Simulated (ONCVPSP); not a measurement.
PBE ONCV dataset for Ru, scalar-relativistic all-electron reference.

Input for ONCVPSP 4.0.1:

```
# ATOM AND REFERENCE CONFIGURATION
# atsym  z   nc   nv     iexc    psfile
  Ru 44.00    6    5        4      upf
#
#   n    l    f
    1    0    2.00
    2    0    2.00
    2    1    6.00
    3    0    2.00
    3    1    6.00
    3    2   10.00
    4    0    2.00
    4    1    6.00
    4    2    7.00
    5    0    0.75
    5    1    0.25
#
# PSEUDOPOTENTIAL AND OPTIMIZATION
# lmax
    2
#
#   l,   rc,      ep,       ncon, nbas, qcut
    0    1.60    0.00    3    7    7.10
    1    1.85    0.00    5    9    6.60
    2    2.20    0.00    5   10    6.70
#
# LOCAL POTENTIAL
# lloc, lpopt,  rc(5),   dvloc0
    4    5    1.55    6.00
#
# VANDERBILT-KLEINMAN-BYLANDER PROJECTORs
# l, nproj, debl
    0    3    2.80
    1    2    2.00
    2    2    1.50
#
# MODEL CORE CHARGE
# icmod, fcfact, rcfact
    4    0.70    0.00
#
# LOG DERIVATIVE ANALYSIS
# epsh1, epsh2, depsh
   -4.00    5.00    0.02
#
# OUTPUT GRID
# rlmax, drl
    6.00    0.01
#
# TEST CONFIGURATIONS
# ncnf
    4
# nvcnf
#   n    l    f
    5
    4    0    2.00
    4    1    6.00
    4    2    7.00
    5    0    1.00
    5    1    0.00
#
    5
    4    0    2.00
    4    1    6.00
    4    2    7.00
    5    0    0.00
    5    1    0.00
#
    5
    4    0    2.00
    4    1    6.00
    4    2    6.00
    5    0    0.00
    5    1    0.00
#
    5
    4    0    2.00
    4    1    6.00
    4    2    6.00
    5    0    1.00
    5    1    0.00
#
```

Command:

```bash
oncvpsp.x < Ru.dat > Ru.out
```

The program printed (shortened: citation, most of the input echo, consistency checks and plot data are left out):

```
ONCVPSP  (Optimized Norm-Conservinng Vanderbilt PSeudopotential)
scalar-relativistic version 4.0.1

#   n    l    f        energy (Ha)
    1    0    2.00    -8.0620820E+02
    2    0    2.00    -1.1592879E+02
    2    1    6.00    -1.0382685E+02
    3    0    2.00    -2.0427874E+01
    3    1    6.00    -1.6450799E+01
    3    2   10.00    -1.0052421E+01
    4    0    2.00    -2.8227354E+00
    4    1    6.00    -1.7220726E+00
    4    2    7.00    -2.0690852E-01
    5    0    0.75    -1.6697797E-01
    5    1    0.25    -4.2499786E-02

Reference configufation results
  iterations    32
  all-electron total energy (Ha)   -4.53072180D+03

Begin loop to  construct optimized pseudo wave functions
and semi-local pseudopoentials for all angular momenta

   Wellstate for l =  0  n =  7
     eigenvalue =   2.6330
     asymptotic potential =   3.1330
     half-point radius =  3.8360

Calculating optimized projector #   1

 for l=   0

    Fraction of norm inside rc  0.937040
    Optimizing pswf for qcut=   7.11 a_B^-1,  ecut=  25.28 Ha
    Residual kinetic energy error=  8.88D-06 Ha

    Energy error per electron        Cutoff
         Ha          eV             Ha
         0.01000     0.27211       13.55
         0.00100     0.02721       18.50
         0.00010     0.00272       21.80
         0.00001     0.00027       25.96

Calculating optimized projector #   2

 for l=   0

    Fraction of norm inside rc  0.044574
    Optimizing pswf for qcut=   7.11 a_B^-1,  ecut=  25.28 Ha
    Residual kinetic energy error=  5.58D-06 Ha

    Energy error per electron        Cutoff
         Ha          eV             Ha
         0.01000     0.27211        5.99
         0.00100     0.02721       16.35
         0.00010     0.00272       20.93
         0.00001     0.00027       24.32

Calculating optimized projector #   3

 for l=   0

    Fraction of norm inside rc  0.076925
    Optimizing pswf for qcut=   7.11 a_B^-1,  ecut=  25.28 Ha
    Residual kinetic energy error=  5.51D-05 Ha

    Energy error per electron        Cutoff
         Ha          eV             Ha
         0.01000     0.27211       14.32
         0.00100     0.02721       20.24
         0.00010     0.00272       24.29
         0.00001     0.00027       36.50

Calculating optimized projector #   1

 for l=   1

    Fraction of norm inside rc  0.944739
    Optimizing pswf for qcut=   6.60 a_B^-1,  ecut=  21.75 Ha
    Residual kinetic energy error=  3.65D-06 Ha

    Energy error per electron        Cutoff
         Ha          eV             Ha
         0.01000     0.27211       11.58
         0.00100     0.02721       14.74
         0.00010     0.00272       17.27
         0.00001     0.00027       19.94

Calculating optimized projector #   2

 for l=   1

    Fraction of norm inside rc  0.019410
    Optimizing pswf for qcut=   6.60 a_B^-1,  ecut=  21.75 Ha
    Residual kinetic energy error=  1.51D-06 Ha

    Energy error per electron        Cutoff
         Ha          eV             Ha
         0.01000     0.27211        6.81
         0.00100     0.02721       10.60
         0.00010     0.00272       13.66
         0.00001     0.00027       16.40

   Wellstate for l =  2  n =  6
     eigenvalue =   1.2931
     asymptotic potential =   1.7931
     half-point radius =  4.9290

Calculating optimized projector #   1

 for l=   2

    Fraction of norm inside rc  0.788724
    Optimizing pswf for qcut=   6.70 a_B^-1,  ecut=  22.45 Ha
    Residual kinetic energy error=  1.38D-05 Ha

    Energy error per electron        Cutoff
         Ha          eV             Ha
         0.01000     0.27211       14.23
         0.00100     0.02721       17.65
         0.00010     0.00272       20.18
         0.00001     0.00027       24.49

Calculating optimized projector #   2

 for l=   2

    Fraction of norm inside rc  0.125576
    Optimizing pswf for qcut=   6.70 a_B^-1,  ecut=  22.45 Ha
    Residual kinetic energy error=  3.46D-05 Ha

    Energy error per electron        Cutoff
         Ha          eV             Ha
         0.01000     0.27211       14.05
         0.00100     0.02721       18.02
         0.00010     0.00272       21.19
         0.00001     0.00027       30.90

Construct Vanderbilt / Kleinmman-Bylander projectors

B matrix Hermiticity error, ll=   0
   1   2    2.6191E-04
   1   3    6.0972E-04
   2   3   -1.0440E-04

  Orthonormal projector coefficients  5.9595E+00 -3.0639E+00 -2.4768E+00

B matrix Hermiticity error, ll=   1
   1   2    8.5624E-05

  Orthonormal projector coefficients -3.6283E+00 -7.1971E-01

B matrix Hermiticity error, ll=   2
   1   2   -1.1206E-04

  Orthonormal projector coefficients -4.5724E+00 -1.0354E+00

Model core correction analysis
  based on d2Exc/dn_idn_j

d2excae - all-electron derivatives

   -3.430186D-02   -3.041334D-02   -1.688320D-02   -1.744130D-03
   -6.242158D-04
   -3.041354D-02   -2.842317D-02   -1.801926D-02   -2.182766D-03
   -6.597428D-04
   -1.688344D-02   -1.801937D-02   -1.821333D-02   -9.475538D-03
   -4.004160D-03
   -1.743974D-03   -2.182281D-03   -9.473776D-03   -2.828277D-02
   -2.165024D-02
   -6.242118D-04   -6.596446D-04   -4.002896D-03   -2.161958D-02
   -3.131310D-02

d2excps - pseudofunction derivatives with no core correction

   -4.348512D-02   -3.415646D-02   -1.672617D-02   -2.589130D-03
   -7.800524D-04
   -3.415779D-02   -3.138334D-02   -1.854007D-02   -2.540325D-03
   -7.774557D-04
   -1.672641D-02   -1.854020D-02   -1.908351D-02   -9.449273D-03
   -4.008353D-03
   -2.589429D-03   -2.539874D-03   -9.447511D-03   -2.833551D-02
   -2.165979D-02
   -7.801039D-04   -7.773673D-04   -4.007088D-03   -2.162913D-02
   -3.131706D-02

rms 2nd derivative error    2.229254E-03

rmatch, rhocmatch    0.6893   16.2392

Coarse scan for minimum error
  matrix elements: rms 2nd-derivative errors (mHa)
  column index : amplitude prefactor to rhocmatch
  row index : scale prefactor to rmatch

         1.500  2.000  2.500  3.000  3.500  4.000  4.500  5.000  5.500  6.000

  1.0    1.201  1.082  0.991  0.917  0.855  0.802  0.754  0.712  0.673  0.638
  1.1    0.981  0.816  0.691  0.592  0.513  0.451  0.405  0.372  0.354  0.348
  1.2    0.747  0.544  0.404  0.328  0.316  0.352  0.414  0.485  0.560  0.633
  1.3    0.514  0.331  0.330  0.443  0.582  0.719  0.849  0.970  1.084  1.190
  1.4    0.345  0.396  0.610  0.830  1.032  1.216  1.384  1.539  1.683  1.817
  1.5    0.393  0.690  1.001  1.280  1.529  1.754  1.957  2.144  2.317  2.478
  1.6    0.629  1.050  1.427  1.757  2.050  2.313  2.551  2.769  2.970  3.156
  1.7    0.928  1.433  1.868  2.248  2.582  2.881  3.152  3.399  3.626  3.836
  1.8    1.251  1.827  2.318  2.743  3.116  3.450  3.750  4.023  4.274  4.505
  1.9    1.584  2.224  2.767  3.234  3.644  4.008  4.335  4.631  4.901  5.150

Nelder-Mead iteration
 converged in  18 steps
amplitude prefactor, scale prefactor
    2.5940    1.2604

Optimized Teter model core charge

d2excps - pseudofunction derivatives with core correction

   -3.427999D-02   -3.036797D-02   -1.609160D-02   -1.874776D-03
   -6.537236D-04
   -3.036810D-02   -2.898155D-02   -1.809949D-02   -2.257222D-03
   -6.977760D-04
   -1.609175D-02   -1.809958D-02   -1.906043D-02   -9.394599D-03
   -3.991016D-03
   -1.874628D-03   -2.256749D-03   -9.392837D-03   -2.828082D-02
   -2.165067D-02
   -6.537207D-04   -6.976814D-04   -3.989752D-03   -2.162001D-02
   -3.131453D-02

rms 2nd derivative error    3.074774E-04

Pseudoatom total energy  -94.832043

Diagnostic tests using Vanderbilt-Kleinman-Bylander pseudopotentials
  1 or more projectors used as specified by nproj input data

   l    rcore       rmatch      e in        delta e   norm test  slope test

   0   1.6021941   1.6508401  -2.8227354   0.0000168   1.0002041   1.0002004
   0   1.6021941   1.6508401  -0.1669780   0.0000044   1.0000476   1.0000351
   0   1.6021941   1.6508401   2.6330220   0.0000483   1.0003104   1.0003104

   1   1.8606498   1.9171431  -1.7220726  -0.0000028   1.0001613   1.0001589
   1   1.8606498   1.9171431  -0.0424998   0.0000012   1.0000339   1.0000306

   2   2.2131257   2.2803209  -0.2069085  -0.0000010   1.0000710   1.0000761
   2   2.2131257   2.2803209   1.2930915   0.0000162   1.0001376   1.0001376

 Testing for bound ghosts
   n   l    E NL Schr. Eq   E Basis Diag.   E Cutoff

   1   0       -2.822719       -2.822734    102.94
   2   0       -0.166974       -0.084332    102.94

   2   1       -1.722075       -1.722072    114.70
   3   1       -0.042499        0.064061    114.70

   3   2       -0.206910       -0.206332    113.24

 Testing for highly-localized positive-energy ghosts
       l    <radius>/rc     E Basis Diag.   E Cutoff

Test configuration 0

   n   l     f        eae           eps        diff
   1   0  2.0000 -806.20820360
   2   0  2.0000 -115.92878562
   2   1  6.0000 -103.82685349
   3   0  2.0000  -20.42787381
   3   1  6.0000  -16.45079949
   3   2 10.0000  -10.05242108
   4   0  2.0000   -2.82273539   -2.82271862    1.68D-05
   4   1  6.0000   -1.72207264   -1.72207546   -2.82D-06
   4   2  7.0000   -0.20690852   -0.20690956   -1.05D-06
   5   0  0.7500   -0.16697797   -0.16697357    4.41D-06
   5   1  0.2500   -0.04249979   -0.04249856    1.23D-06

    Total energies and differences
      AE_ref= -4.53072180D+03  AE_tst= -4.53072180D+03  dif=  0.00D+00
      PS_ref= -9.48320427D+01  PS_tst= -9.48320427D+01  dif= -4.25D-12
      PSP excitation error=  4.25D-12

Test configuration 1

   n   l     f        eae           eps        diff
   1   0  2.0000 -806.19226258
   2   0  2.0000 -115.91337527
   2   1  6.0000 -103.81142209
   3   0  2.0000  -20.41224764
   3   1  6.0000  -16.43517702
   3   2 10.0000  -10.03684495
   4   0  2.0000   -2.80659264   -2.80638043    2.12D-04
   4   1  6.0000   -1.70576332   -1.70568801    7.53D-05
   4   2  7.0000   -0.19118430   -0.19117864    5.67D-06
   5   0  1.0000   -0.15580714   -0.15580387    3.27D-06

    Total energies and differences
      AE_ref= -4.53072180D+03  AE_tst= -4.53075259D+03  dif= -3.08D-02
      PS_ref= -9.48320427D+01  PS_tst= -9.48628337D+01  dif= -3.08D-02
      PSP excitation error=  5.11D-06

Test configuration 2

   n   l     f        eae           eps        diff
   1   0  2.0000 -806.46376883
   2   0  2.0000 -116.18083304
   2   1  6.0000 -104.07911963
   3   0  2.0000  -20.68091432
   3   1  6.0000  -16.70382927
   3   2 10.0000  -10.30517050
   4   0  2.0000   -3.07860716   -3.07966710   -1.06D-03
   4   1  6.0000   -1.97905601   -1.97953067   -4.75D-04
   4   2  7.0000   -0.46095259   -0.46104135   -8.88D-05

    Total energies and differences
      AE_ref= -4.53072180D+03  AE_tst= -4.53048460D+03  dif=  2.37D-01
      PS_ref= -9.48320427D+01  PS_tst= -9.45947966D+01  dif=  2.37D-01
      PSP excitation error= -3.86D-05

Test configuration 3

psatom: WARNING lschvkbb convergence error n,l,iter=   3   1   4
ea(ii),et,emin,emax -4.654284E-02 -5.119712E-02 -5.119712E-02 -5.119712E-02
run_config: WARNING for fully non-local PS atom, stg. 1
 WARNING no output for configuration 4

Test configuration 4

   n   l     f        eae           eps        diff
   1   0  2.0000 -806.60776839
   2   0  2.0000 -116.33371297
   2   1  6.0000 -104.23141546
   3   0  2.0000  -20.83098165
   3   1  6.0000  -16.85391937
   3   2 10.0000  -10.45601458
   4   0  2.0000   -3.21726835   -3.21546096    1.81D-03
   4   1  6.0000   -2.11136842   -2.11048540    8.83D-04
   4   2  6.0000   -0.56602043   -0.56559541    4.25D-04
   5   0  1.0000   -0.43270096   -0.43274880   -4.78D-05

    Total energies and differences
      AE_ref= -4.53072180D+03  AE_tst= -4.53038097D+03  dif=  3.41D-01
      PS_ref= -9.48320427D+01  PS_tst= -9.44913775D+01  dif=  3.41D-01
      PSP excitation error=  1.68D-04
```

The run took about 17 s on one core of a shared server CPU.
